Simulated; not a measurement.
Consider the cleavage of the Si–Ga bond: `[SiH3][Ga]([Cl])[Cl]` + `BCO` → `BCO[SiH3]` + `[Cl][GaH][Cl]`.

Calculated with an electronic-structure code (gas phase, PBE0-D4/def2-TZVP geometries, no zero-point term in ΔE). CCSD(T)/CBS is the MP2 limit (def2-TZVPP, def2-QZVPP) plus CCSD(T) − MP2 in def2-TZVPP, frozen cores. Functionals use def2-TZVPP. B3LYP here is the variant with VWN-RPA as its local correlation; programs differ in this. For Ga outer-core shells are correlated without core-valence functions, which leaves a few kJ/mol of doubt a bond. Scalar relativity is left out up to krypton. Each species was taken in one conformer, which may not be the lowest. Close contacts that the SMILES don't draw, and that count in the energies: O···B 1.68 Å in `BCO`.

`[SiH3][Ga]([Cl])[Cl]`:

```xyz
7

Si    0.231    1.104   -0.256
Ga   -0.231   -1.182    0.291
Cl   -1.835   -2.276   -0.617
Cl    0.889   -2.333    1.706
H     0.570    1.179   -1.700
H     1.364    1.602    0.563
H    -0.989    1.907    0.012
```

`BCO`:

Cartesian coordinates in Å:
```
B -0.043 -0.451 -0.773
C 0.471 0.614 0.231
O -0.279 -0.507 0.885
H 0.669 -1.350 -1.105
H -1.090 -0.258 -1.324
H -0.032 1.564 0.387
H 1.481 0.602 0.625
H -1.176 -0.214 1.074
```

`BCO[SiH3]`:

```xyz
11

B    -2.031    0.714   -0.030
C    -0.587    0.327    0.369
O     0.187   -0.270   -0.653
Si    1.739   -0.746   -0.399
H    -2.717    1.221    0.810
H    -2.460    0.522   -1.127
H    -0.096    1.238    0.760
H    -0.654   -0.333    1.255
H     2.222   -1.321   -1.675
H     1.808   -1.763    0.688
H     2.588    0.411    0.003
```

`[Cl][GaH][Cl]`:

Cartesian coordinates in Å:
```
Cl 1.435 1.157 -0.862
Ga -0.118 0.081 0.116
Cl -0.206 -1.995 -0.343
H -1.110 0.757 1.088
```

Q: Is it downhill or uphill in electronic energy at CCSD(T)/CBS, and by how much? (An estimate is asked.)

A: the program gave: Downhill: ΔE = -54.4 kJ/mol.

Q: What do these levels give: r2SCAN-D4, ωB97M-V, B3LYP, BHLYP, MP2/def2-TZVPP, CCSD(T)/def2-TZVPP? (Best estimate.)

A: The calculation gave: r2SCAN-D4 -47.5, ωB97M-V -56.3, B3LYP -60.1, BHLYP -77.2, MP2/def2-TZVPP -55.2, CCSD(T)/def2-TZVPP -52.7 kJ/mol.

Largest T1 diagnostic among the species: 0.012.

From r2SCAN to r2SCAN0 (25 % exact exchange), in def2-TZVPP and without D4, ΔE moves by −6.0 kJ/mol. At CCSD(T), def2-SVP lies +12.5 kJ/mol from the extrapolated value and def2-TZVPP +1.7 kJ/mol.

Wall times of runs on species here (4 to 11 atoms): CCSD(T)/def2-SVP single point (4 runs), 1.1 to 6.5 s each on 2 threads; r2SCAN-D4/def2-TZVPP single point (4 runs), 2.8 to 7 s each on 2 threads; wB97M-V/def2-TZVPP single point (4 runs), 6.5 to 17 s each on 2 threads; CCSD(T)/def2-QZVPP single point, 13 s on one NVIDIA H100 GPU, with 2 threads; PBE0-D4/def2-TZVP relaxation (4 runs), 11 to 40 s each on 2 threads, plus one NVIDIA H100 GPU for one of the runs; PBE0-D4/def2-TZVP vibrational analysis (4 runs), 37 s to 2.1 min each on 2 threads, plus one NVIDIA H100 GPU for one of the runs. They ran on various AMD EPYC, Arm Neoverse and Intel Xeon processors (where recorded). Some hosts and some GPUs were shared, and the program was a development build.
